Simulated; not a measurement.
The gradient vanishes at this geometry of WO2Cl2 (point group C2v).

```xyz
5

W      0.1938     0.1939     0.0000
O      1.9067     0.0486     0.0000
O      0.0486     1.9067     0.0000
Cl    -2.2056     0.0565     0.0000
Cl     0.0566    -2.2057     0.0000
```
Charge 0, spin multiplicity 1.

### Question
A frequency calculation with PBE/def2-TZVP with def2 ECPs, restricted follows. What does it show?

### Answer
Saddle of order 2, 253i, 88i cm⁻¹. Vibrational wavenumbers (cm⁻¹): 253i, 88i, 167, 177, 304, 338, 385, 931, 970. The lowest imaginary mode moves mainly O2, O3. Stepping along it and relaxing lowers the energy by 387.1 kJ/mol: the bonds are kept, in a shape that is tetrahedral (that point against this one: Cl–W 2.27 against 2.40 Å; sorted bond angles differing by up to 63°), and the point group is then C2v (minimum). Spin–orbit coupling is left out, which matters for heavy atoms.
